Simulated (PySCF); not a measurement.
Results of a calculation; reference values are marked as such.
# CH8FGe2OSi

CH8FGe2OSi is a small molecule (built as: Ge site whose three back bonds go to CH2SiH3, OGeH3, F), neutral, doublet. The structure, one conformer, was relaxed in the gas phase by PBE0-D3(BJ)/def2-SVP. No frequency run checks that it is a minimum.

SMILES: [F][Ge]([CH2][SiH3])[O][GeH3]

```xyz
14

Ge   -0.339   -1.120    1.150
C     0.246    0.611    1.892
Si    0.661    1.823    0.499
O     0.440   -1.288   -0.430
Ge   -0.324   -1.679   -2.007
F    -2.035   -0.928    0.713
H    -0.583    0.978    2.517
H     1.121    0.449    2.541
H     0.753    3.205    1.068
H    -0.412    1.809   -0.538
H     1.969    1.471   -0.122
H    -1.146   -0.466   -2.470
H    -1.211   -2.926   -1.846
H     0.854   -1.955   -2.953
```
(Å; atoms numbered from 1)

EPR values by unrestricted B3LYP, IGLO-III on C F O Si, def2-TZVP-core on Ge, pcH-1 on H (-core: s and p functions uncontracted, three tight s functions added).

Predict g and the largest hyperfine couplings. Where does the spin sit?

g = 1.9906, 2.0028, 2.0038. The spin sits on Ge1 (66 %, bonded to 1 C + 1 F + 1 O) by Mulliken populations.
```
atom  isotope  isotropic (MHz)  dipolar, principal values (MHz)
  F6      19F            178.4            -129.7, -121.6, 251.3
 Ge1     73Ge           -333.0                -47.5, 23.0, 24.5
  C2      13C            102.0               -19.1, -18.6, 37.7
  O4      17O            -38.1                -36.3, 17.7, 18.6
  H9       1H             25.3                  -1.6, -0.3, 1.9
  H8       1H            -12.2                -10.0, -2.5, 12.5
```

How do the isotropic couplings move with BHandHLYP?

F6 178.4 to 206.9 MHz, Ge1 -333.0 to -354.4 MHz, C2 102.0 to 104.7 MHz, O4 -38.1 to -42.2 MHz.

Hyperfine couplings lack scalar relativity, which matters from Cu on.

Time and hardware: of two timed runs behind this (inputs of 14 atoms), the shorter took 7.7 min of wall time and the longer 8.4 min, on one thread of Arm Neoverse V1. The hosts were shared with other jobs, which can slow a run.
